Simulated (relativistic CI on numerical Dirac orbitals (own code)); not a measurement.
Method of calculation: Dirac-Coulomb-Breit CI, separate exchange-only KLI orbitals for each configuration, model QED, unscaled Slater integrals (own radial code, finite nucleus).

The strongest absorption lines from the ground level of an ion, among the configurations computed and to levels below about 76 eV (vacuum wavelength in Å, gf): 165.28 (0.14), 180.28 (0.91), 183.69 (1.1), 236.21 (1.5), 238.41 (1.6), 242.50 (0.68), 244.31 (0.21), 254.55 (0.16).

Q: Which ion is it?
A. Lv11+
B. Og15+
C. Fl9+
D. Og13+

A: D. Og13+ has 105 electrons and the ground level 6s2.6p6.6d5 4P_5/2; the strongest line goes to 6s2.6p6.6d4.7p 2F°_7/2. The pattern of lines fixes the number of electrons, and along that sequence the line energies rise steadily with the charge (about as its square where n changes within one kind of shell, about linearly where n is kept but much faster in heavy ions where fine structure, which grows about as Z⁴, sets the gap, and irregularly where shells cross), which fixes Z. Configurations outside the model, such as inner-shell arrays, can give stronger lines. At this charge energies of transitions that change n are usually good to better than 1 %, and those within a shell (Δn = 0) to a few per cent. Terms inside the open d or f shell come out 10 to 20 % too wide with unscaled integrals. Levels and lines within the n = 5 or 6 shells can be off by up to 10 % or somewhat more, and those that change n by about 2 %, since core polarisation is missing.

LS names give the leading component of a level, which can be under half, so a name can repeat, a term be missing and a line seem to break the LS rules.

Timing: the calculation behind this took 2.7 s on one thread of Intel Xeon Platinum 8375C (Ice Lake). The host was shared with other jobs, which can slow a run.
